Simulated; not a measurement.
C₂H₅GeN, SMILES `[CH3][GeH2][C]#N`. The species carries charge 0 and has multiplicity 1. The geometry is a stationary point of PBE0-D4/def2-TZVP.

```xyz
9

C     0.860   -0.661   -0.740
Ge   -0.688    0.357   -0.161
C    -0.498    0.679    1.735
N    -0.361    0.856    2.864
H     1.772   -0.097   -0.543
H     0.791   -0.861   -1.810
H     0.905   -1.608   -0.203
H    -2.006   -0.408   -0.327
H    -0.775    1.741   -0.814
```

(1) What is the dipole moment at PBE/def2-TZVPP? (Best estimate.)

(2) And with r2SCAN, B3LYP, ωB97M-V? (Best estimate.)

(3) Give the Mulliken charges with PBE, r2SCAN, ωB97M-V in def2-TZVPP. (Estimate.)

## Answers

(1) Computed: 4.23 D, with components (0.31, -1.10, -4.07) D in this frame, pointing from negative to positive charge.

(2) The calculation gave: r2SCAN 4.31 D, B3LYP 4.33 D, ωB97M-V 4.32 D.

(3) Computed: 
```json
{"atom": "C1", "PBE": "-0.36", "r2SCAN": "-0.28", "ωB97M-V": "-0.43"}
{"atom": "Ge2", "PBE": "0.18", "r2SCAN": "0.22", "ωB97M-V": "0.17"}
{"atom": "C3", "PBE": "-0.24", "r2SCAN": "-0.16", "ωB97M-V": "-0.21"}
{"atom": "N4", "PBE": "0.03", "r2SCAN": "-0.08", "ωB97M-V": "-0.04"}
{"atom": "H5", "PBE": "0.12", "r2SCAN": "0.10", "ωB97M-V": "0.14"}
{"atom": "H6", "PBE": "0.12", "r2SCAN": "0.09", "ωB97M-V": "0.13"}
{"atom": "H7", "PBE": "0.12", "r2SCAN": "0.10", "ωB97M-V": "0.14"}
{"atom": "H8", "PBE": "0.02", "r2SCAN": "0.02", "ωB97M-V": "0.05"}
{"atom": "H9", "PBE": "0.02", "r2SCAN": "0.02", "ωB97M-V": "0.05"}
```

B3LYP here is the variant with VWN-RPA as its local correlation; programs differ in this.

Wall-clock times of runs on this molecule (9 atoms): PBE0-D4/def2-TZVPP single point, 4.7 s; B97M-V/def2-TZVPP single point, 8 s; wB97M-V/def2-TZVPP single point, 18 s; PBE0-D4/def2-TZVP relaxation, 23 s; PBE0-D4/def2-TZVP vibrational analysis, 4.5 min. They ran on 2 threads (processor not recorded). The program was a development build.
